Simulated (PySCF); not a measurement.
Match each property card to its molecule.

Structures:
1. `C=C[Si](C=C)(C=C)C=C`
2. `[SiH3][S][GaH2]`
3. `[CH]([Sb]([CH]=C)[CH]=C)=C`
4. `N#Cc1cn[se]n1`
5. `O1[SiH2]O[SiH2]O[SiH2]O[SiH2]1`

Card P (geometry PBE0-D3(BJ)/def2-SVP):
* Rotational constants A, B, C: 9.207, 1.882, 1.592 GHz
* Static isotropic polarisability (CAM-B3LYP/def2-SVPD): 80.0 au
* Vertical ionisation energy (ΔSCF CAM-B3LYP/def2-SVPD): 9.68 eV
* Core binding energies (ΔSCF SCAN, pcX-2 on the ionised atom, pcseg-1 elsewhere, spin-free X2C, 2p3/2 from a spin–orbit splitting computed afterwards within the 2p shell): Si2p3/2 107.2, S2p3/2 168.6, Si1s 1847.0, S1s 2476.3 eV
* Lowest triplet excitation (Tamm–Dancoff) (TDA CAM-B3LYP/def2-SVPD): 4.47 eV
* Dipole moment (CAM-B3LYP/def2-SVPD): 1.26 D
* Isotropic shieldings of nuclei other than C and H, by class (GIAO PBE0/pcSseg-1): 400 (1 Si), 675 (1 S), 1177 (1 Ga) ppm

Card Q (geometry PBE0-D3(BJ)/def2-SVP):
- Rotational constants A, B, C: 1.571, 1.563, 0.944 GHz
- Static isotropic polarisability (PBE0/def2-SVPD): 121.6 au
- HOMO energy (PBE0/def2-SVPD): -6.83 eV
- Vertical ionisation energy (ΔSCF PBE0/def2-SVPD): 8.59 eV
- Lowest triplet excitation (Tamm–Dancoff) (TDA PBE0/def2-SVPD): 4.23 eV
- Dipole moment (PBE0/def2-SVPD): 0.52 D

Card R (geometry PBE0-D3(BJ)/def2-SVP):
* Rotational constants A, B, C: 1.361, 1.041, 1.033 GHz
* Static isotropic polarisability (CAM-B3LYP/def2-SVPD): 121.6 au
* Dipole moment (CAM-B3LYP/def2-SVPD): 0.22 D
* Strongest line among the 10 lowest singlet transitions (TDDFT CAM-B3LYP/def2-SVPD): S5 at 6.90 eV (180 nm, f = 0.328)
* Vertical ionisation energy (ΔSCF CAM-B3LYP/def2-SVPD): 9.57 eV
* Point group: C1

Card S (geometry PBE0-D3(BJ)/def2-SVP):
* Rotational constants A, B, C: 6.574, 1.139, 0.971 GHz
* Static isotropic polarisability (PBE0/def2-SVPD): 76.4 au
* HOMO energy (PBE0/def2-SVPD): -8.23 eV
* Dipole moment (PBE0/def2-SVPD): 3.43 D
* Lowest singlet excitation (TDDFT PBE0/def2-SVPD): 4.66 eV (266 nm, f = 0.000)
* Strongest line among the 6 lowest singlet transitions (TDDFT PBE0/def2-SVPD): S2 at 4.71 eV (263 nm, f = 0.204)
* Point group: Cs

Card T (geometry PBE0-D3(BJ)/def2-SVP):
- Rotational constants A, B, C: 1.098, 1.095, 0.572 GHz
- Static isotropic polarisability (wB97X-D/def2-SVPD): 104.3 au
- HOMO energy (wB97X-D/def2-SVPD): -10.19 eV
- Strongest line among the 10 lowest singlet transitions (TDDFT wB97X-D/def2-SVPD): S9 at 8.57 eV (145 nm, f = 0.202)
- Lowest triplet excitation (Tamm–Dancoff) (TDA wB97X-D/def2-SVPD): 7.55 eV
- Lowest singlet excitation (TDDFT wB97X-D/def2-SVPD): 7.74 eV (160 nm, f = 0.045)
- Isotropic shieldings of nuclei other than C and H, by class (GIAO CAM-B3LYP/pcSseg-1): 246 (4 O), 396 (4 Si) ppm

Each SMILES stands for a single optimised conformer of the isolated species (atoms past krypton carry core potentials, spin–orbit coupling is left out). Electronic properties by PySCF. NMR classes are plain means over equivalent atoms (diastereotopic ones count apart unless rotation or inversion swaps them), as if these changed places fast.

Q: Which card belongs to which structure?

A: P = 2, Q = 3, R = 1, S = 4, T = 5. What ties each card to its structure:
- 1 (card R), C8H12Si, monoisotopic mass 136.1 u, 9 heavy atoms: point group C1; an asymmetric top with C = 1.033 GHz; polarisability 121.6 au for 74 electrons; dipole 0.22 D.
- 2 (card P), GaH5SSi, monoisotopic mass 133.9 u, 3 heavy atoms: core lines of S and Si; an asymmetric top with C = 1.592 GHz, the highest such constant on the cards; polarisability 80.0 au for 66 electrons; dipole 1.26 D.
- 3 (card Q), C6H9Sb, monoisotopic mass 202.0 u, 7 heavy atoms: a nearly oblate symmetric top with C = 0.944 GHz; polarisability 121.6 au for 96 electrons; dipole 0.52 D.
- 4 (card S), C3HN3Se, monoisotopic mass 158.9 u, 7 heavy atoms: point group Cs; an asymmetric top with C = 0.971 GHz; polarisability 76.4 au for 74 electrons; dipole 3.43 D.
- 5 (card T), H8O4Si4, monoisotopic mass 183.9 u, 8 heavy atoms: a nearly oblate symmetric top with C = 0.572 GHz, the lowest such constant on the cards; polarisability 104.3 au for 96 electrons.

Time and hardware: 13 timed runs behind this (inputs of 8 to 21 atoms) took 8 s to 10 min of wall time each (median 45 s), on one thread of Arm Neoverse V2 or Intel Xeon Platinum 8375C (where recorded). For example: PBE0/pcSseg-1 NMR shielding (8 atoms), 8 s; CAM-B3LYP/pcSseg-1 NMR shielding (16 atoms), 45 s; PBE0-D3(BJ)/def2-SVP geometry optimisation (5 runs, 8 to 21 atoms), 18 to 88 s each; TDDFT PBE0/def2-SVPD (2 runs, 8 to 16 atoms), 22 s to 3.9 min each; TDDFT CAM-B3LYP/def2-SVPD (2 runs, 8 to 21 atoms), 43 s to 10 min each; TDDFT wB97X-D/def2-SVPD (16 atoms), 5.8 min. Each time covers all that its run computed. Some hosts were shared with other jobs.
